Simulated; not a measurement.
`[SiH3][Se][GeH3]` + `O[Si]1(Cl)CO1` → `[SiH3]O[Si]1(Cl)CO1` + `[GeH3][SeH]`  (ligand exchange at the Si–Se bond)

Computed with an electronic-structure code on PBE0-D4/def2-TZVP structures; ΔE is electronic, products minus reactants. CBS: MP2 limit from def2 TZ/QZ plus the TZ coupled-cluster correction, frozen cores. DFT in def2-TZVPP. For Ge, Se outer-core shells are correlated without core-valence functions, which leaves a few kJ/mol of doubt a bond. Scalar relativity is left out up to krypton. One conformer a species, not always the lowest.

`[SiH3][Se][GeH3]`:

Z-matrix (Å, degrees):
```
Si
Se 1 2.273
H 1 1.483 2 106.5
H 1 1.486 2 110.9 3 119.6
H 1 1.486 2 111.0 3 -119.6
Ge 2 2.358 1 94.9 3 -180.0
H 6 1.536 2 109.7 1 59.9
H 6 1.533 2 105.9 1 179.5
H 6 1.536 2 109.8 1 -60.9
```

`O[Si]1(Cl)CO1`:

Cartesian coordinates in Å:
```
O 1.052 -1.590 0.261
Si 0.092 -0.475 -0.415
Cl -0.680 -1.332 -2.069
C -0.670 0.935 0.378
O 0.575 1.081 -0.480
H 1.633 -1.289 0.964
H -0.480 1.211 1.413
H -1.521 1.458 -0.052
```

`[SiH3]O[Si]1(Cl)CO1`:

Cartesian coordinates in Å:
```
Si -1.677 1.551 -0.213
O -0.493 0.478 0.187
Si 0.462 -0.746 -0.204
Cl 0.144 -1.254 -2.141
C 1.955 -1.184 0.667
O 0.665 -1.963 0.856
H -2.276 1.178 -1.518
H -1.072 2.902 -0.298
H -2.705 1.517 0.853
H 2.260 -0.684 1.584
H 2.738 -1.796 0.227
```

`[GeH3][SeH]`:

Z-matrix (Å, degrees):
```
Ge
Se 1 2.357
H 1 1.536 2 110.4
H 1 1.536 2 110.4 3 121.8
H 1 1.533 2 104.9 3 -119.1
H 2 1.469 1 93.0 3 -60.2
```

| level | ΔE (kJ/mol) |
| --- | --- |
| r2SCAN | -32.4 |
| CCSD(T)/def2-TZVPP | -37.9 |

What does CCSD(T)/CBS give? (Estimate.)

Computed: -34.3 kJ/mol. The listed levels differ from it by 1.9, -3.6 kJ/mol.

Largest T1 diagnostic among the species: 0.012.

In def2-TZVPP, CCSD(T) changes the Hartree–Fock value by +20.6 kJ/mol (the triples alone add +3.8 kJ/mol) and MP2 changes it by +25.0 kJ/mol. From PBE to PBE0 (25 % exact exchange), in def2-TZVPP and without D4, ΔE moves by −3.9 kJ/mol.

CCSD(T)/CBS has its own doubt, a few kJ/mol and more with outer-core shells, so smaller differences from it don't rank the levels.

Wall times of runs on species here (6 to 11 atoms): PBE0-D4/def2-TZVPP single point (4 runs), 2.2 to 4.4 s each; PBE0-D4/def2-TZVP relaxation (4 runs), 11 s to 1.9 min each; CCSD(T)/def2-TZVPP single point (4 runs), 31 s to 5 min each; PBE0-D4/def2-TZVP vibrational analysis (3 runs), 59 s to 2.3 min each. They ran on 2 to 4 threads of various Arm Neoverse and Intel Xeon processors. The hosts were shared with other jobs. The program was a development build.
